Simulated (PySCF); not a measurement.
## ORD: SMILES C(#N)C[C@H]1SC[C@H]1[S-], [C5H6NS2]-, charge -1

Geometry:
| atom | x (Å) | y (Å) | z (Å) |
| --- | --- | --- | --- |
| N1 | 3.645 | -0.026 | 0.699 |
| C2 | 2.525 | 0.225 | 0.639 |
| C3 | 1.136 | 0.522 | 0.559 |
| C4 | 0.330 | -0.584 | -0.118 |
| S5 | -0.819 | -1.453 | 1.021 |
| C6 | -1.916 | -0.300 | 0.116 |
| C7 | -0.858 | -0.036 | -0.960 |
| S8 | -0.733 | 1.648 | -1.505 |
| H9 | 0.748 | 0.736 | 1.558 |
| H10 | 0.955 | 1.422 | -0.077 |
| H11 | 0.982 | -1.283 | -0.646 |
| H12 | -2.122 | 0.580 | 0.725 |
| H13 | -2.850 | -0.755 | -0.212 |
| H14 | -1.025 | -0.695 | -1.822 |

Total charge -1.

Method: TDDFT wB97X-D/aug-cc-pVDZ circular dichroism and optical rotation, one conformer, gas phase (PySCF). Geometry: GFN2-xTB.

The molecule is flexible and this is one conformer; a measurement averages over conformers. For a gas-phase anion, states above the detachment energy (about 3.0 eV, taken as minus the energy of the highest occupied orbital) lie in the continuum and depend on the basis.

Stereocentres: C4 R, C7 R.

Task: Give the optical rotatory dispersion at 633, 589.3, 546, 436, 405 nm.

Result: [α] in deg dm⁻¹ (g/mL)⁻¹:
```csv
λ (nm),origin-invariant length gauge,modified velocity gauge,length gauge (centre of mass),isotropic polarisability (au)
633,+395.4,+392.3,+395.6,133.8
589.3,+471.1,+467.9,+471.1,135.2
546,+571.9,+568.8,+571.5,137.2
436,+1075.9,+1075.9,+1070.0,147.1
405,+1346.7,+1349.1,+1333.7,153.5
```

Task: And for the mirror image at 589.3 nm?

Result: -471.1 deg dm⁻¹ (g/mL)⁻¹ (origin-invariant length gauge): the same size and the opposite sign.

Task: What is the molar rotation [Φ] = [α]·M/100 of the geometry above at 589.3 nm?

Result: With M = 144.23 g/mol, +679.5 deg cm² dmol⁻¹ (origin-invariant length gauge).

The first excitation lies at 3.67 eV (338 nm) with R = -11.5 × 10⁻⁴⁰ esu² cm² (velocity form).

Run time: the PySCF run behind this (14 atoms in its input) took 2.5 min of wall time on one thread of Arm Neoverse V1, with a peak memory of 1.1 GiB. The host was shared with other jobs, which can slow a run.
